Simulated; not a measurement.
Starting geometry of a relaxation: GeH4 (intended: SMILES [GeH4]), bond Ge1-H3 stretched by 1.4 A.

```xyz
5

Ge    -0.1028     0.1638    -0.1992
H     -0.7200    -0.6812    -1.2504
H      0.9544    -1.5175     1.8905
H     -1.1264     1.0780     0.3620
H      0.9947     0.9570    -0.8031
```
Charge 0, spin multiplicity 1.

The numbers are results of PBE/def2-TZVP, restricted, not measurements.

After 8 energy evaluations the energy has fallen by 76.6 kcal/mol and the intended bonds are there. Against the start: Newly counted as bonds: Ge1–H3 (2.88 → 1.54 Å). The end point (Td): minimum.

Final geometry:
Distances (Å): Ge1–H2 1.544, Ge1–H3 1.544, Ge1–H4 1.544, Ge1–H5 1.544; angles (°): H2–Ge1–H3 109.5, H2–Ge1–H4 109.5, H2–Ge1–H5 109.5, H3–Ge1–H4 109.5, H3–Ge1–H5 109.5, H4–Ge1–H5 109.5.

Bonds are judged by distance (1.2 times the sum of covalent radii, 1.32 for bridging hydrogen, 1.5 where pieces are held stiffly; atoms across a flat four-ring of two O, N, S or halogen bridges, and doubly bridged s-block atoms, are not joined).
